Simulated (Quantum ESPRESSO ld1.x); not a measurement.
All-electron atom: Cf in [Rn] 5f10 7s2 (the NIST ground configuration). All-electron calculation, scalar-relativistic Kohn-Sham, LDA (Slater exchange, VWN5 correlation), spin-polarised, spherical densities, point nucleus; open shells are filled with parallel spins first. Program: ld1.x of Quantum ESPRESSO 7.5.

Normalised radial functions P(r) = r R(r), r in bohr:

```
   r/bohr * 6p up, o 5f up, + 5f down (the largest magnitude, 0.918, reaches the edge; | marks zero, & curves that meet)
 0.001348                             &
 0.002179                             &
 0.003521                             &*
 0.005736                             &*
  0.00927                             & *
  0.01498                             &   *
   0.0244                             &    *
  0.03944                             |&  *
  0.06374                           * | &
   0.1038                      *      |      &
   0.1678                             | *           &
   0.2712                             |        *  &
   0.4418                   *  &      |
   0.7139  &                    *     |
    1.154   o+                        |                      *
     1.88               +o            |                     *
    3.037                        &    |      *
    4.909                            &|*
    7.997                             &
    12.92                             &
```

6p up: eigenvalue -24.975 eV, 4 radial nodes at r = 0.0547, 0.155, 0.353, 0.788 bohr, <r> = 1.65 bohr, 90 % of the charge inside 2.40 bohr. 5f up: eigenvalue -5.125 eV, 1 radial node at r = 0.384 bohr, <r> = 1.19 bohr, 90 % of the charge inside 1.93 bohr. 5f down: eigenvalue -3.065 eV, 1 radial node at r = 0.384 bohr, <r> = 1.23 bohr, 90 % of the charge inside 2.03 bohr.

The run behind this took 1.1 s (wall time) on one thread (processor not recorded).
